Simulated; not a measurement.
Problem. These are the eigenvalues of the occupied orbitals of an atom or ion with whole-number occupations (eV). All-electron calculation, scalar-relativistic Kohn-Sham, exchange-only PBE, spin-polarised, spherical densities, point nucleus. Program: a radial shooting solver on a logarithmic mesh with Libxc functionals.

| orbital | eigenvalue |
|---|---|
| 1s up | -146700.4 |
| 1s down | -146700.4 |
| 2s up | -28466.70 |
| 2s down | -28466.70 |
| 2p up | -22700.87 |
| 2p down | -22700.86 |
| 3s up | -7395.763 |
| 3s down | -7395.616 |
| 3p up | -5831.117 |
| 3p down | -5830.959 |
| 3d up | -4681.406 |
| 3d down | -4681.279 |
| 4s up | -1984.556 |
| 4s down | -1984.457 |
| 4p up | -1476.479 |
| 4p down | -1476.395 |
| 4d up | -1038.387 |
| 4d down | -1038.293 |
| 4f up | -598.1574 |
| 4f down | -598.0106 |
| 5s up | -461.2572 |
| 5s down | -460.8052 |
| 5p up | -298.1142 |
| 5p down | -297.5382 |
| 5d up | -147.4875 |
| 5d down | -146.8216 |
| 6s up | -68.0774 |
| 6s down | -67.4578 |
| 6p up | -31.3204 |
| 6p down | -30.7463 |
| 5f up | -11.4319 |
| 5f down | -10.7432 |
| 7s up | -9.6248 |

Which element is it, and in what charge state? The configuration may be excited. Open shells, if any, are filled with parallel spins first.

Solution. Z = 101, mendelevium, charge +1: Md+ in [Rn] 5f13 7s1. The list shows which subshells hold electrons but not how many an open one holds; the 1s level, -5391.1 hartree, gives Z - s = 103.8 by -(Z - s)^2/2, which with screening and relativity narrows Z to a few neighbours, and the depths of the outer levels then fix element, charge and occupations together.

Time and hardware: the run behind this took 0.55 s of wall time on one thread (processor not recorded).
